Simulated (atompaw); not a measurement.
LDA (PW92) PAW (atompaw) dataset for U, scalar-relativistic all-electron reference.

* Element: U
* Generator: atompaw 4.2.0.5
* Type: PAW
* Functional: LDA (PW92)
* Relativity: scalar-relativistic
* Frozen core: [Xe] 4f14 5d10 6s2
* Valence charge: 12
* Reference configuration: 5f3 6p6 6d1 7s0.5 7p0 (charge +1.5)
* Partial waves: 7s (bound): rc 2.75 bohr; 7s channel at 0.15 Ry: rc 3.00 bohr; 6p (bound): rc 3.00 bohr; 7p (bound, empty): rc 2.70 bohr; 6d (bound): rc 3.00 bohr; 6d channel at -0.2 Ry: rc 3.00 bohr; 5f (bound): rc 1.60 bohr; 5f channel at -0.4 Ry: rc 1.60 bohr
* Local potential: troulliermartins scheme with l = 4 at 0.5 Ry, radius 2.40 bohr
* Core correction: smooth core density matched at 1.70 bohr
* Augmentation charge: besselshape compensation charge, radius 2.90 bohr; PAW radius 3.00 bohr; waves and projectors: custom polynom vanderbiltortho

All-electron outer shells of the reference configuration (LDA (PW92), scalar-relativistic, ld1.x):

```tsv
shell	level (eV)	outermost node (bohr)	outermost maximum (bohr)
5d	-108.55	0.43	0.80
6s	-57.67	0.78	1.35
6p	-32.90	0.89	1.61
5f	-12.99	0.44	1.07
7s	-12.34	1.74	3.25
6d	-11.18	1.07	2.32
7p	-7.82	2.17	4.22
```

Results:

```
Cutoffs needed                                           : 60 Ry and 90 Ry (the cutoffs (Ry, on a coarse ladder) from which the occupation-weighted sum of valence levels, in a spherical-Bessel basis at the reference potential, stays within 10 and 1 mRy of its value at 400 Ry)
Ghost test                                               : ghost states, extra bound levels that the all-electron valence spectrum of the same l lacks: s at -125.5 eV, p at -60.9 eV; a true bound ghost makes a file unfit for plane-wave use (spherical-Bessel basis up to 400 Ry, 20 bohr box)
Lowest eigenvalue of the overlap operator                : 0.04 (s channel)
Overlap eigenvalues printed by atompaw (projector basis) : 0.144, 1.02, 1.07, 2.76, 3.27, 637, 1.03e+04, 2.33e+04
Share of each valence orbital outside the PAW sphere     : 7s 70 %, 6p 4 %, 7p 90 %, 6d 38 %, 5f 4 %
```

Generation and tests took about 11 s on one core of a shared server CPU.
